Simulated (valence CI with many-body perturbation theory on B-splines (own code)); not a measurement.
# Rn54+: electric-dipole lines

Method: relativistic CI+MBPT: four valence electrons over a frozen Dirac-Fock core [Ar] 3d10, radial functions for each j: 11 s, 11 p, 10 d, 8 f, 5 g, 2 h, with the one-electron correlation potential Σ1, the two-electron term Σ2, the three-electron term Σ3, Breit, model QED; selected CI, second order for the rest, scaled by the run's own slope (own B-spline code, finite nucleus).

The last digits are not significant, and no measured levels were compared; by estimate large intervals hold to a few tenths of a per cent, small ones and those within an open d or f shell to about a per cent. Among the levels kept, up to 430 cm⁻¹ of a level comes from second order outside the variational space, and about a tenth of that is noise between levels of different J, which matters for small intervals.

Lines 151 to 200 of 583 in falling wavelength, among levels below 1071.6 eV, chosen from the strongest by gf and those to the six lowest levels. Wavelengths and rates use the calculated energies. Electric multipoles are in the length gauge, E1 and E2 with the static RPA response of the core. Weak lines are less certain than strong ones. Lines between different terms over intervals too small for the method are left out, as are lines whose strength nearly cancels. The highest levels of a list are the least certain.

Levels are named by their leading jj configuration (3d3/2^4 stands for four electrons in 3d with j = 3/2), which in mixed levels can hold well under half, so a name can repeat and another be missing. Letters in brackets count levels of one name in rising energy.

```csv
λ vac (nm),Upper,Lower,A (s⁻¹),S (a.u.) with core polarisation,S without
5.071,(4s 4p1/2 4d3/2 4d5/2) J=2 [b],(4s 4p1/2 4p3/2 4d3/2) J=2 [b],1.34e+11,4.30e-02,4.51e-02
5.069,(4s 4p1/2 4p3/2 4f5/2) J=5,(4s 4p1/2 4p3/2 4d5/2) J=4 [a],1.03e+11,7.31e-02,7.64e-02
5.069,(4s^2 4d3/2 4d5/2) J=4,(4s^2 4p3/2 4d3/2) J=3,9.53e+10,5.51e-02,5.79e-02
5.066,(4s 4p1/2 4d5/2^2) J=1,(4s 4p1/2 4p3/2 4d5/2) J=1 [c],4.73e+11,9.12e-02,9.56e-02
5.059,(4s^2 4p3/2 4d5/2) J=2,(4s^2 4p3/2^2) J=2,3.38e+11,1.08e-01,1.13e-01
5.058,(4s^2 4d3/2 4d5/2) J=3,(4s^2 4p3/2 4d3/2) J=2,1.28e+11,5.72e-02,6.00e-02
5.051,(4s 4p1/2 4d3/2 4d5/2) J=5,(4s 4p1/2 4p3/2 4d3/2) J=4,1.28e+11,8.92e-02,9.36e-02
5.048,(4s 4p1/2 4d3/2 4d5/2) J=3 [a],(4s 4p1/2 4p3/2 4d3/2) J=3 [a],1.28e+11,5.68e-02,5.95e-02
5.041,(4s 4p1/2 4p3/2 4f7/2) J=3 [d],(4s 4p1/2 4p3/2 4d5/2) J=3 [b],1.40e+11,6.21e-02,6.50e-02
5.039,(4s 4p1/2 4p3/2 4f7/2) J=4 [c],(4s 4p1/2 4p3/2 4d5/2) J=3 [a],5.61e+10,3.19e-02,3.34e-02
5.036,(4s 4p1/2 4d3/2 4d5/2) J=3 [c],(4s 4p1/2 4p3/2 4d3/2) J=2 [c],1.38e+11,6.10e-02,6.40e-02
5.033,(4s 4p1/2 4d5/2^2) J=0,(4s 4p1/2 4p3/2 4d5/2) J=1 [b],6.16e+11,3.88e-02,4.06e-02
5.025,(4s 4p1/2 4d3/2 4d5/2) J=1 [c],(4s 4p1/2 4p3/2 4d3/2) J=1 [d],2.01e+11,3.78e-02,3.96e-02
5.023,(4s^2 4d5/2^2) J=2,(4s^2 4p3/2 4d5/2) J=3,1.54e+11,4.82e-02,5.06e-02
5.023,(4s^2 4d5/2^2) J=4,(4s^2 4p3/2 4d5/2) J=3,1.21e+12,6.82e-01,7.14e-01
5.012,(4s 4p1/2 4d3/2 4d5/2) J=4 [a],(4s 4p1/2 4p3/2 4d3/2) J=3 [a],1.69e+11,9.43e-02,9.89e-02
5.011,(4s^2 4p1/2 4d5/2) J=2,(4s^2 4p1/2 4p3/2) J=2,7.71e+10,2.39e-02,2.51e-02
5.009,(4s 4p1/2 4d5/2^2) J=3,(4s 4p1/2 4p3/2 4d5/2) J=4 [c],6.93e+10,3.01e-02,3.16e-02
5.003,(4s 4p1/2 4p3/2 4f7/2) J=2 [c],(4s 4p1/2 4p3/2 4d5/2) J=3 [a],7.84e+10,2.42e-02,2.54e-02
5.003,(4s 4p1/2 4d3/2 4d5/2) J=3 [c],(4s 4p1/2 4p3/2 4d3/2) J=3 [b],6.93e+10,3.00e-02,3.14e-02
5.000,(4s 4p1/2 4p3/2 4d5/2) J=2 [a],(4s 4p1/2 4p3/2^2) J=2 [a],3.54e+11,1.09e-01,1.15e-01
4.990,(4s 4p1/2 4p3/2 4f7/2) J=4 [d],(4s 4p1/2 4p3/2 4d5/2) J=3 [a],1.28e+11,7.05e-02,7.38e-02
4.988,(4s^2 4d3/2 4d5/2) J=2,(4s^2 4p3/2 4d3/2) J=1,1.52e+11,4.65e-02,4.88e-02
4.988,(4s^2 4p1/2 4d5/2) J=3,(4s^2 4p1/2 4p3/2) J=2,4.61e+11,1.98e-01,2.07e-01
4.987,(4p1/2^2 4p3/2 4d5/2) J=1,(4p1/2^2 4p3/2^2) J=0,4.66e+11,8.55e-02,8.96e-02
4.984,(4s 4p1/2 4d3/2 4d5/2) J=4 [b],(4s 4p1/2 4p3/2 4d3/2) J=4,6.72e+10,3.69e-02,3.87e-02
4.984,(4s 4p1/2 4d5/2^2) J=4 [a],(4s 4p1/2 4p3/2 4d5/2) J=3 [b],3.23e+11,1.78e-01,1.86e-01
4.981,(4s 4p1/2 4p3/2 4f5/2) J=3 [d],(4s 4p1/2 4p3/2 4d5/2) J=3 [a],7.64e+10,3.26e-02,3.42e-02
4.980,(4s 4p1/2 4p3/2 4f5/2) J=4 [c],(4s 4p1/2 4p3/2 4d5/2) J=4 [a],1.18e+11,6.45e-02,6.76e-02
4.976,(4s 4p1/2 4d3/2 4d5/2) J=3 [a],(4s 4p1/2 4p3/2 4d3/2) J=2 [a],1.99e+11,8.45e-02,8.87e-02
4.970,(4s 4p1/2 4p3/2 4d5/2) J=0,(4s 4p1/2 4p3/2^2) J=1 [b],6.00e+11,3.64e-02,3.82e-02
4.968,(4s 4p1/2 4p3/2 4d5/2) J=3 [b],(4s 4p1/2 4p3/2^2) J=3,2.79e+11,1.18e-01,1.24e-01
4.963,(4s 4p1/2 4d3/2 4d5/2) J=2 [c],(4s 4p1/2 4p3/2 4d3/2) J=2 [c],8.59e+10,2.59e-02,2.71e-02
4.959,(4s 4p1/2 4d5/2^2) J=2 [b],(4s 4p1/2 4p3/2 4d5/2) J=1 [b],1.66e+11,5.01e-02,5.24e-02
4.958,(4s 4p1/2 4p3/2 4d5/2) J=2 [c],(4s 4p1/2 4p3/2^2) J=1 [b],8.70e+10,2.62e-02,2.74e-02
4.956,(4s 4p1/2 4p3/2 4f5/2) J=2 [a],(4s 4p1/2 4p3/2 4d3/2) J=2 [b],1.75e+11,5.26e-02,5.51e-02
4.952,(4s 4p1/2 4p3/2 4f7/2) J=3 [c],(4s 4p1/2 4p3/2 4d5/2) J=2 [a],6.65e+10,2.79e-02,2.92e-02
4.947,(4s 4p1/2 4d3/2 4d5/2) J=2 [c],(4s 4p1/2 4p3/2 4d3/2) J=1 [b],1.82e+11,5.42e-02,5.68e-02
4.945,(4s 4p1/2 4d5/2^2) J=5,(4s 4p1/2 4p3/2 4d5/2) J=4 [b],4.12e+11,2.71e-01,2.83e-01
4.945,(4s^2 4d5/2^2) J=0,(4s^2 4p3/2 4d5/2) J=1,1.18e+12,7.05e-02,7.39e-02
4.942,(4s^2 4d3/2 4d5/2) J=2,(4s^2 4p3/2 4d3/2) J=2,2.87e+11,8.54e-02,8.95e-02
4.938,(4s 4p1/2^2 4d5/2) J=3,(4s 4p1/2^2 4p3/2) J=2,4.64e+11,1.93e-01,2.02e-01
4.938,(4s 4p3/2^2 4d5/2) J=3 [b],(4s 4p3/2^3) J=2,5.75e+10,2.39e-02,2.51e-02
4.930,(4s 4p3/2^2 4d5/2) J=1 [b],(4s 4p3/2^3) J=1,8.04e+11,1.43e-01,1.50e-01
4.930,(4s 4p1/2 4p3/2 4f7/2) J=3 [d],(4s 4p1/2 4p3/2 4d5/2) J=3 [a],1.18e+11,4.88e-02,5.11e-02
4.922,(4s 4p1/2 4p3/2 4d5/2) J=2 [c],(4s 4p1/2 4p3/2^2) J=2 [b],1.18e+11,3.48e-02,3.65e-02
4.922,(4s 4p1/2 4d3/2 4d5/2) J=2 [a],(4s 4p1/2 4p3/2 4d3/2) J=2 [a],2.62e+11,7.72e-02,8.09e-02
4.915,(4s^2 4d3/2 4d5/2) J=1,(4s^2 4p3/2 4d3/2) J=0,2.79e+11,4.90e-02,5.13e-02
4.913,(4s 4p1/2 4p3/2 4d5/2) J=1 [c],(4s 4p1/2 4p3/2^2) J=1 [a],5.93e+11,1.04e-01,1.09e-01
4.913,(4s 4p1/2 4p3/2 4d5/2) J=4 [b],(4s 4p1/2 4p3/2^2) J=3,3.41e+11,1.80e-01,1.88e-01
```

Run time: a run of the calculation behind this took 2.9 min (wall time) on one thread of Arm Neoverse V1. The host was shared, so the time is rough.
